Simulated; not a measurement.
Harmonic frequencies (cm⁻¹) at PBE0-D4/def2-TZVP from the program: 61, 100, 135, 163, 238, 348, 400, 516, 611, 715, 847, 863, 898, 916, 925, 935, 1303, 1464, 1470, 1578, 2216, 2231, 3074, 3173, 3177, 3614, 3713.

Each molecule was computed in one conformer, which needn't be the lowest.

**Question.** Which molecule is it?
A. `N[CH2][GeH2][OH]`
B. `NC[Se][SiH3]`
C. `C[Se][SiH2]N`
D. `CN[SiH2][SeH]`

**Answer.** C.

Wall times of runs on species here: PBE0-D4/def2-TZVP vibrational analysis (4 runs), 2.1 to 2.8 min each. They ran on 4 threads of various Arm Neoverse and Intel Xeon processors. Shared hosts; development build.
